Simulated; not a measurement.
Polarisabilities and homonuclear dispersion coefficients (atomic units). Method: scalar-relativistic Kohn-Sham, LB94 model potential, spin-polarised, spherical densities, finite nucleus; open shells are filled with parallel spins first (spin-orbit coupling, left out, can overturn this in heavy ions); Fermi nuclear charge, rms radius of each element as measured or else 0.836 A^(1/3) + 0.57 fm; computed with a radial shooting solver on a logarithmic mesh with Libxc functionals. Response by self-consistent Sternheimer equations with the Hartree and adiabatic LDA kernel, the relativistic mass of each level held fixed and spin-orbit coupling left out. For heavy and open-shell atoms this level of theory can miss by tens of per cent. "Uncoupled" leaves out the induced potential. Quadrupole and octupole values are given only where no p, d or f shell is open.

Cm: configuration [Rn] 5f7 6d1 7s2; alpha1 (bohr^3) 93.92; alpha1, uncoupled 174.2; C6 1320; recommended alpha1 144 +/- 25
Ni+: configuration [Ar] 3d9; alpha1 (bohr^3) 6.576; alpha1, uncoupled 8.829; C6 22.30
Ti: configuration [Ar] 3d2 4s2; alpha1 (bohr^3) 80.78; alpha1, uncoupled 148.0; C6 829.7; recommended alpha1 87 +/- 10
Tl3+: configuration [Xe] 4f14 5d10; alpha1 (bohr^3) 5.243; alpha1, uncoupled 8.557; alpha2 (bohr^5) 20.37; alpha3 (bohr^7) 73.93; C6 30.82; C8 438.4
In: configuration [Kr] 4d10 5s2 5p1; alpha1 (bohr^3) 50.82; alpha1, uncoupled 76.74; C6 467.2; recommended alpha1 65 +/- 4

Recommended values: Schwerdtfeger and Nagle, table of static dipole polarisabilities (2023 update), measured or computed.

Run times: 5 timed runs behind this needed 0.56 to 5.2 s of wall time each (median 1.1 s), on one thread (processor not recorded).
